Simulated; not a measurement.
The numbers below are computed, except where a source is named.
Fr, 87 electrons, occupied as [Rn] 7s1 (the NIST ground configuration). Code: a radial shooting solver on a logarithmic mesh with Libxc functionals. Model: scalar-relativistic Kohn-Sham, exchange-only LDA, spin-polarised, spherical densities, finite nucleus; open shells are filled with parallel spins first (spin-orbit coupling, left out, can overturn this in heavy ions); Fermi nuclear charge, rms radius 5.6951 fm.

Normalised radial functions P(r) = r R(r), r in bohr:

r	6p up
0.003027	0.0083
0.004202	0.0139
0.005833	0.0229
0.008162	0.0373
0.01133	0.0577
0.01573	0.0842
0.02201	0.1127
0.03056	0.1281
0.04242	0.1077
0.05936	0.0268
0.0824	-0.0969
0.1144	-0.1772
0.1601	-0.0882
0.2222	0.1444
0.3084	0.2469
0.4316	-0.0107
0.5992	-0.3489
0.8318	-0.2736
1.164	0.2508
1.616	0.6950
2.243	0.7268
3.139	0.4562
4.357	0.1874
6.048	0.0476
8.464	0.0060
11.75	0.0003
16.31	0.0000

6p up: eigenvalue -11.217 eV, 4 radial nodes at r = 0.0641, 0.183, 0.428, 1.01 bohr, <r> = 2.29 bohr, 90 % of the charge inside 3.38 bohr.

Run time: the calculation behind this took 1.9 s (wall time) on one thread (processor not recorded).
